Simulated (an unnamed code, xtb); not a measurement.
PBE against PBE0 for SbI3, multiplicity 1. Each level is taken at its own relaxed geometries (xtb for GFN2-xTB; the unnamed code for the rest; where no basis is named, def2-TZVP with def2 ECPs; DFT functionals carry a dispersion term only where D3 is named).

The structure compared is the lowest at PBE0 among those that both levels reach and that pass the checks made (modes over 15 cm⁻¹, clear bonding, no singlet with degenerate open orbitals and, where defined, T1 under 0.022 for singlets or 0.03 for open shells and <S²> within 0.1 of the pure value). Its geometry at PBE0:

```xyz
4

Sb     0.0028     0.0022     0.9558
I     -1.8572    -1.5247    -0.3096
I     -0.3925     2.3688    -0.3229
I      2.2470    -0.8464    -0.3232
```
Charge 0, spin multiplicity 1.

```csv
quantity,GFN2-xTB,PBE,PBE0,PBE − PBE0
mean I–Sb bond (Å),2.743,2.752,2.719,+0.033
highest mode (cm⁻¹),205,185,198,-12
harmonic zero-point energy (kcal/mol),1.14,1.03,1.11,-0.07
```

The ab initio and DFT runs are restricted. Only some starts were tried; other isomers or loose complexes may lie lower. Modes are matched by rank, not by symmetry. 

PBE0 is itself an approximate functional, so these are differences between two approximations. Differences are taken before rounding.
Bonds are judged by distance (1.2 times the sum of covalent radii, 1.32 for bridging hydrogen, 1.5 where pieces are held stiffly; atoms across a flat four-ring of two O, N, S or halogen bridges, and doubly bridged s-block atoms, are not joined).
